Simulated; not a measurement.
MnN hexadecafluorophthalocyanine (MnC32N9F16). The state is a singlet with charge 0. Geometry PBE-D4/def2-SVP; atoms count from 1.

Cartesian coordinates in Å:
```
F 4.868 1.098 -6.050
C 3.754 1.062 -5.319
C 2.532 1.445 -5.917
F 2.533 1.829 -7.193
C 1.329 1.425 -5.187
F 0.201 1.790 -5.788
C 1.384 1.022 -3.846
C 2.609 0.638 -3.247
C 3.806 0.650 -3.974
F 4.975 0.295 -3.450
C 2.297 0.282 -1.869
N 3.219 -0.137 -1.018
C 2.924 -0.499 0.220
N 1.688 -0.487 0.837
C 1.848 -0.958 2.126
N 0.919 -1.116 3.054
C -0.357 -0.847 2.829
N -0.930 -0.356 1.672
C -2.290 -0.238 1.883
N -3.211 0.184 1.033
C -2.918 0.542 -0.206
N -1.675 0.570 -0.809
C -1.841 0.999 -2.112
N -0.912 1.161 -3.039
C 0.363 0.888 -2.816
N 0.943 0.440 -1.645
C -3.252 1.256 -2.367
C -3.945 1.694 -3.502
F -3.344 1.973 -4.655
C -5.341 1.845 -3.403
F -6.044 2.267 -4.453
C -6.022 1.556 -2.198
F -7.344 1.715 -2.152
C -5.324 1.108 -1.060
F -6.002 0.845 0.053
C -3.934 0.966 -1.159
C -2.615 -0.676 3.234
C -3.823 -0.760 3.938
F -4.993 -0.412 3.412
C -3.781 -1.233 5.263
F -4.902 -1.324 5.976
C -2.558 -1.618 5.861
F -2.568 -2.058 7.119
C -1.347 -1.539 5.150
F -0.220 -1.913 5.748
C -1.390 -1.061 3.834
C 3.246 -1.295 2.354
C 3.928 -1.809 3.464
F 3.325 -2.098 4.614
C 5.314 -2.019 3.346
F 6.008 -2.498 4.378
C 5.995 -1.729 2.141
F 7.308 -1.943 2.077
C 5.307 -1.220 1.024
F 5.983 -0.963 -0.092
C 3.928 -1.004 1.146
Mn 0.066 0.429 0.140
N 0.283 1.835 0.600
```

Single mean-field runs in def2-SVP are fitted with def2-universal-jkfit.

Estimate the Mulliken populations from the PBE0/def2-SVP orbitals of the program.


| atom | charge (e) | d electrons |
| --- | --- | --- |
| F1 | -0.17 | – |
| C2 | 0.16 | – |
| C3 | 0.16 | – |
| F4 | -0.17 | – |
| C5 | 0.22 | – |
| F6 | -0.16 | – |
| C7 | -0.05 | – |
| C8 | -0.05 | – |
| C9 | 0.22 | – |
| F10 | -0.16 | – |
| C11 | 0.18 | – |
| N12 | -0.09 | – |
| C13 | 0.18 | – |
| N14 | -0.41 | – |
| C15 | 0.18 | – |
| N16 | -0.09 | – |
| C17 | 0.18 | – |
| N18 | -0.41 | – |
| C19 | 0.18 | – |
| N20 | -0.09 | – |
| C21 | 0.18 | – |
| N22 | -0.41 | – |
| C23 | 0.18 | – |
| N24 | -0.09 | – |
| C25 | 0.18 | – |
| N26 | -0.41 | – |
| C27 | -0.05 | – |
| C28 | 0.22 | – |
| F29 | -0.16 | – |
| C30 | 0.16 | – |
| F31 | -0.17 | – |
| C32 | 0.16 | – |
| F33 | -0.17 | – |
| C34 | 0.22 | – |
| F35 | -0.16 | – |
| C36 | -0.05 | – |
| C37 | -0.05 | – |
| C38 | 0.22 | – |
| F39 | -0.16 | – |
| C40 | 0.16 | – |
| F41 | -0.17 | – |
| C42 | 0.16 | – |
| F43 | -0.17 | – |
| C44 | 0.22 | – |
| F45 | -0.16 | – |
| C46 | -0.05 | – |
| C47 | -0.05 | – |
| C48 | 0.22 | – |
| F49 | -0.16 | – |
| C50 | 0.16 | – |
| F51 | -0.17 | – |
| C52 | 0.16 | – |
| F53 | -0.17 | – |
| C54 | 0.22 | – |
| F55 | -0.16 | – |
| C56 | -0.05 | – |
| Mn57 | 0.72 | 5.40 |
| N58 | -0.16 | – |
Mulliken values depend strongly on the basis.

And the Mayer bond orders between heavy atoms (over 0.3, the first 40 of 69)?

N14–Mn57 0.56 (1.99 Å); N18–Mn57 0.56 (1.99 Å); N22–Mn57 0.56 (1.99 Å); N26–Mn57 0.56 (1.99 Å); Mn57–N58 2.89 (1.49 Å); F1–C2 1.11 (1.33 Å); C2–C3 1.26 (1.41 Å); C2–C9 1.28 (1.41 Å); C3–F4 1.11 (1.33 Å); C3–C5 1.28 (1.41 Å); C5–F6 1.19 (1.33 Å); C5–C7 1.25 (1.40 Å); C7–C8 1.36 (1.42 Å); C7–C25 1.06 (1.46 Å); C8–C9 1.25 (1.40 Å); C8–C11 1.06 (1.46 Å); C9–F10 1.19 (1.33 Å); C11–N12 1.59 (1.32 Å); C11–N26 1.22 (1.38 Å); N12–C13 1.59 (1.32 Å); C13–N14 1.22 (1.38 Å); C13–C56 1.06 (1.46 Å); N14–C15 1.22 (1.38 Å); C15–N16 1.59 (1.32 Å); C15–C47 1.06 (1.46 Å); N16–C17 1.59 (1.32 Å); C17–N18 1.22 (1.38 Å); C17–C46 1.06 (1.46 Å); N18–C19 1.22 (1.38 Å); C19–N20 1.59 (1.32 Å); C19–C37 1.06 (1.46 Å); N20–C21 1.59 (1.32 Å); C21–N22 1.22 (1.38 Å); C21–C36 1.06 (1.46 Å); N22–C23 1.22 (1.38 Å); C23–N24 1.59 (1.32 Å); C23–C27 1.06 (1.46 Å); N24–C25 1.59 (1.32 Å); C25–N26 1.22 (1.38 Å); C27–C28 1.25 (1.40 Å).
